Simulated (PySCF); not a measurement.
CH₂F, charge +1, singlet, at a GFN2-xTB geometry (a state made from the parent by changing its charge); DF-TPSS/pcseg-0 (PySCF).

The PySCF input:
```python
from pyscf import gto, scf, dft

mol = gto.Mole()
mol.atom = '''
    C    -0.58595132    0.05091825   -0.00330307
    F     0.63592722   -0.05526108    0.00358479
    H    -1.18862385   -0.87973611   -0.00226358
    H    -1.01901322    1.07157633   -0.01018111
'''
mol.basis = 'pcseg-0'
mol.charge = 1
mol.verbose = 4
mol.build()

mf = dft.RKS(mol)
mf.xc = 'tpss'
mf = mf.density_fit(auxbasis='def2-universal-jkfit')
mf.kernel()
```

The log (banner, timings and long lists left out):

```
PySCF version 2.14.0

[INPUT] verbose = 4
[INPUT] num. atoms = 4
[INPUT] num. electrons = 16
[INPUT] charge = 1
[INPUT] spin (= nelec alpha-beta = 2S) = 0
[INPUT] symmetry False subgroup None
[INPUT] Mole.unit = angstrom
[INPUT] Symbol           X                Y                Z      unit          X                Y                Z       unit  Magmom
[INPUT]  1 C     -0.585951320000   0.050918250000  -0.003303070000 AA   -1.107287517127   0.096221547242  -0.006241897670 Bohr   0.0
[INPUT]  2 F      0.635927220000  -0.055261080000   0.003584790000 AA    1.201728280956  -0.104428306548   0.006774271314 Bohr   0.0
[INPUT]  3 H     -1.188623850000  -0.879736110000  -0.002263580000 AA   -2.246173541626  -1.662460309790  -0.004277546261 Bohr   0.0
[INPUT]  4 H     -1.019013220000   1.071576330000  -0.010181110000 AA   -1.925655903111   2.024985785267  -0.019239509544 Bohr   0.0

nuclear repulsion = 34.0532329483724
number of shells = 6
number of NR pGTOs = 36
number of NR cGTOs = 22
basis = pcseg-0
ecp = {}

******** <class 'pyscf.df.df_jk.DFRKS'> ********
method = DFRKS
initial guess = minao
damping factor = 0
level_shift factor = 0
DIIS = <class 'pyscf.scf.diis.CDIIS'>
diis_start_cycle = 1
diis_space = 8
diis_damp = 0
SCF conv_tol = 1e-09
SCF conv_tol_grad = None
SCF max_cycles = 50
direct_scf = False
XC library pyscf.dft.libxc version 7.1.2
    S. Lehtola, C. Steigemann, M. J. T. Oliveira, and M. A. L. Marques,  SoftwareX 7, 1–5 (2018)
XC functionals = tpss
    J. Tao, J. P. Perdew, V. N. Staroverov, and G. E. Scuseria,  Phys. Rev. Lett. 91, 146401 (2003)
    J. P. Perdew, J. Tao, V. N. Staroverov, and G. E. Scuseria,  J. Chem. Phys. 120, 6898 (2004)
    J. Tao, J. P. Perdew, V. N. Staroverov, and G. E. Scuseria,  Phys. Rev. Lett. 91, 146401 (2003)
    J. P. Perdew, J. Tao, V. N. Staroverov, and G. E. Scuseria,  J. Chem. Phys. 120, 6898 (2004)
radial grids:
    Treutler-Ahlrichs [JCP 102, 346 (1995); DOI:10.1063/1.469408] (M4) radial grids

becke partition: Becke, JCP 88, 2547 (1988); DOI:10.1063/1.454033
pruning grids: <function nwchem_prune>
grids dens level: 3
symmetrized grids: False
atomic radii adjust function: <function treutler_atomic_radii_adjust>
small_rho_cutoff = 0
Set gradient conv threshold to 3.16228e-05
Initial guess from minao.
tot grids = 48000
init E= -138.860075669624
  HOMO = -0.360996702334119  LUMO = -0.140086531633114  gap/eV = 6.01127
cycle= 1 E= -138.293522524592  delta_E= 0.567  |g|= 0.408  |ddm|= 1.71
  HOMO = -0.695832280499164  LUMO = -0.560853913941539  gap/eV = 3.67295
cycle= 2 E= -138.206365607526  delta_E= 0.0872  |g|= 0.831  |ddm|= 0.887
  HOMO = -0.707439088075936  LUMO = -0.516323485591031  gap/eV = 5.20052
cycle= 3 E= -138.335053632911  delta_E= -0.129  |g|= 0.209  |ddm|= 0.527
  HOMO = -0.676508751911992  LUMO = -0.487151448370943  gap/eV = 5.15267
cycle= 4 E= -138.34218020802  delta_E= -0.00713  |g|= 0.012  |ddm|= 0.14
  HOMO = -0.674545744119101  LUMO = -0.485461646079284  gap/eV = 5.14524
cycle= 5 E= -138.34220185625  delta_E= -2.16e-05  |g|= 0.00242  |ddm|= 0.00818
  HOMO = -0.674612241556743  LUMO = -0.485420209803803  gap/eV = 5.14818
cycle= 6 E= -138.342203101943  delta_E= -1.25e-06  |g|= 2.66e-05  |ddm|= 0.00179
  HOMO = -0.674612893861656  LUMO = -0.485416618840756  gap/eV = 5.14829
cycle= 7 E= -138.342203102193  delta_E= -2.51e-10  |g|= 4.85e-06  |ddm|= 4.85e-05
  HOMO = -0.674614277446439  LUMO = -0.48541799228354  gap/eV = 5.14829
Extra cycle  E= -138.342203102188  delta_E= 5.12e-12  |g|= 8.48e-06  |ddm|= 1.06e-05
converged SCF energy = -138.342203102188
```
